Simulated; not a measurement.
One composition, many first guesses: C2H11NSi2, drawn as C[SiH2][SiH2]CN. Multiplicity 1 throughout.

Atoms are numbered as in this geometry, which each start damages in one way:

```xyz
16

C     -2.8039     0.5018    -0.1675
Si    -1.1062    -0.0312    -0.7292
Si     0.2825    -0.0361     1.0201
C      1.9854    -0.5984     0.4847
N      2.5654     0.3691    -0.4387
H     -3.4957     0.5047    -1.0346
H     -3.1772    -0.2049     0.6018
H     -2.7466     1.5222     0.2640
H     -0.6088     0.9062    -1.7467
H     -1.1786    -1.3847    -1.2985
H      0.3653     1.3183     1.5862
H     -0.2357    -0.9606     2.0389
H      2.6250    -0.6794     1.3892
H      1.9114    -1.5977     0.0030
H      3.5540     0.0807    -0.6196
H      2.0638     0.2899    -1.3531
```
Charge 0, spin multiplicity 1.

Level of theory: B3LYP (VWN5)/def2-TZVP, restricted.

```
                                          start  first stationary point  final structure  point group  ΔE (kcal/mol)
-  --------------------------------------------  ----------------------  ---------------  -----------  -------------
A             positions of C1 and Si2 exchanged                 minimum  NC[SiH2]C[SiH3]           C1            0.0
B  every atom displaced at random, sigma 0.10 A                 minimum       same bonds           C1            0.5
C                all coordinates scaled by 1.20                 minimum       same bonds           C1            0.5
D               bond Si3-H11 stretched by 0.5 A                 minimum       same bonds           C1            0.5
E             positions of C1 and Si3 exchanged                 minimum  NCC[SiH2][SiH3]           C1            7.1
```

ΔE is the electronic energy of the final structure above the lowest one found. Bonds are judged by distance (1.2 times the sum of covalent radii, 1.32 for bridging hydrogen, 1.5 where pieces are held stiffly; atoms across a flat four-ring of two O, N, S or halogen bridges, and doubly bridged s-block atoms, are not joined). A few starts can't show that the lowest structure is among them.
